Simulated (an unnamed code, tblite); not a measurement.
Removing an electron: SiH2Me(NHtBu) (C₅H₁₅NSi). Total charge 0; singlet. Geometry: r2SCAN-D4/def2-SVP. The unnamed code, gas phase; energy differences of separate SCF runs; the oxidised species was run as a doublet alone.

```xyz
22

Si    0.485   -0.639    1.696
H     0.748   -2.098    1.494
H     1.836    0.003    1.868
C    -0.516   -0.375    3.260
H    -0.001   -0.810    4.131
H    -1.506   -0.854    3.179
H    -0.668    0.697    3.465
N    -0.458    0.008    0.383
C    -0.051    0.196   -1.017
C     0.876   -0.954   -1.422
C    -1.310    0.173   -1.891
C     0.681    1.537   -1.194
H    -1.157    0.694    0.663
H     1.175   -0.852   -2.477
H     1.798   -0.958   -0.816
H     0.374   -1.925   -1.292
H    -1.842   -0.784   -1.772
H    -1.062    0.311   -2.956
H    -2.000    0.984   -1.600
H     1.588    1.568   -0.568
H     0.031    2.373   -0.889
H     0.978    1.703   -2.242
```

The xTB rows come from tblite.

```tsv
level	−HOMO (eV)	vertical IE (eV)	−LUMO (eV)	HOMO–LUMO gap (eV)
GFN1-xTB	10.89	13.85	4.52	6.37
GFN2-xTB	9.81	12.85	4.09	5.72
PBE0-D4/def2-TZVP	6.57	8.41	-0.75	7.32
```

(1) Estimate the rows for PBE-D4/def2-TZVP, BLYP-D4/def2-TZVP.

## Answers

(1) 
| level | −HOMO (eV) | vertical IE (eV) | −LUMO (eV) | HOMO–LUMO gap (eV) |
| --- | --- | --- | --- | --- |
| PBE-D4/def2-TZVP | 5.23 | 8.25 | 0.06 | 5.17 |
| BLYP-D4/def2-TZVP | 5.13 | 8.22 | 0.00 | 5.12 |

 Raw xTB energy differences between charge states are shifted by several eV; the methods need an empirical correction for them.

Time and hardware: AMD EPYC 7R13, plus one NVIDIA H100 GPU. PBE0-D4/def2-TZVP single point in the unnamed code (2 runs), 1.9 to 3 s each on one NVIDIA H100 GPU, with 2 threads. The hosts and some GPUs were shared with other jobs. The unnamed code was a development build.
